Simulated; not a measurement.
Po, configuration [Hg] 6p(up 2.5, down 1.5) (fractional occupations, a model configuration). All-electron calculation, scalar-relativistic Kohn-Sham, PBE, spin-polarised, spherical densities, finite nucleus; Fermi nuclear charge, rms radius 5.5628 fm. Program: a radial shooting solver on a logarithmic mesh with Libxc functionals.

Radial electron density D(r) = 4 pi r^2 rho(r):

```
   r/bohr * D(r) (the largest magnitude, 159, reaches the edge; | marks zero)
 0.002381 |              *
 0.003227 |                    *
 0.004373 |                           *
 0.005975 |                                  *
 0.008097 |                                       *
  0.01106 |                                        *
  0.01499 |                                     *
  0.02032 |                                   *
  0.02776 |                                        *
  0.03762 |                                                  *
  0.05139 |                                                      *
  0.06965 |                                              *
   0.0944 |                                           *
    0.129 |                                                   *
   0.1748 |                                          *
   0.2369 |                             *
   0.3236 |                                  *
   0.4386 |                           *
   0.5992 |            *
    0.812 |         *
    1.101 |     *
    1.503 |  *
    2.038 |*
    2.762 |*
    3.773 *
    5.113 *
    6.985 *
    9.467 *
```

D(r) has 4 maxima, at r = 0.0101, 0.0482, 0.133, 0.340 bohr, and minima at 0.0198, 0.0851, 0.241 bohr, inside which lie 1.86, 10.92, 30.03 electrons.

Run time: the run behind this took 0.39 s on one thread (processor not recorded).
